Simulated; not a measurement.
`BC[CH2][ZnH]` + NH₃ → `NC[CH2][ZnH]` + BH₃  (substitution at a C–B bond)

Isolated molecules relaxed with PBE0-D4/def2-TZVP; ΔE leaves out vibrations. CCSD(T)/CBS adds triple-zeta CCSD(T) − MP2 to the extrapolated MP2 energy (def2 sets, frozen cores). This one scheme is used for every species. DFT in def2-TZVPP. B3LYP here is the variant with VWN-RPA as its local correlation; programs differ in this. Scalar relativity is left out up to krypton. One conformer a species, not always the lowest. Close contacts that the SMILES don't draw, and that count in the energies: Zn···N 2.48 Å in `NC[CH2][ZnH]`.

```
             level  ΔE (kcal/mol)  difference from CCSD(T)/CBS
            PBE-D4           16.2                          1.6
         r2SCAN-D4           15.4                          0.8
           PBE0-D4           15.3                          0.7
          B3LYP-D4           14.8                          0.2
           ωB97X-V           13.4                         -1.2
           ωB97M-V           14.4                         -0.2
            B2PLYP           14.5                         -0.1
               PBE           16.4                          1.8
            r2SCAN           15.5                          0.9
              PBE0           15.5                          0.9
             B3LYP           15.2                          0.6
     HF/def2-TZVPP           11.3                         -3.3
    MP2/def2-TZVPP           14.3                         -0.3
SCS-MP2/def2-TZVPP           13.0                         -1.6
   CCSD/def2-TZVPP           13.4                         -1.2
CCSD(T)/def2-TZVPP           13.5                         -1.1
     HF/def2-QZVPP           11.5                         -3.1
    MP2/def2-QZVPP           15.0                          0.4
SCS-MP2/def2-QZVPP           13.8                         -0.8
      HF/CBS(def2)           11.6                         -3.0
     MP2/CBS(def2)           15.3                          0.7
    CCSD/CBS(def2)           14.4                         -0.2
       CCSD(T)/CBS           14.6                            0
```

Largest T1 diagnostic among the species: 0.014.

From PBE to PBE0 (25 % exact exchange), in def2-TZVPP and without D4, ΔE moves by −0.9 kcal/mol. In def2-TZVPP, CCSD(T) changes the Hartree–Fock value by +2.2 kcal/mol (the triples alone add +0.1 kcal/mol) and MP2 changes it by +3.0 kcal/mol.

CCSD(T)/CBS has its own doubt, a few kJ/mol, so smaller differences from it don't rank the levels.

Wall-clock times of runs on species here (4 to 11 atoms): CCSD(T)/def2-TZVPP single point (2 runs), 0.85 to 1.6 s each on 2 threads; PBE0-D4/def2-TZVPP single point (4 runs), 0.45 to 4.4 s each on 2 to 4 threads; B3LYP-D4/def2-TZVPP single point (4 runs), 0.55 to 6.5 s each on 2 to 4 threads; wB97X-V/def2-TZVPP single point (4 runs), 1.3 to 9.5 s each on 2 to 4 threads; CCSD(T)/def2-QZVPP single point (2 runs), 4.6 to 10 s each on 2 threads; PBE0-D4/def2-TZVP relaxation (4 runs), 2 to 39 s each on 2 to 4 threads. They ran on various AMD EPYC processors (where recorded). Some hosts were shared, so the times are rough. The program was a development build.
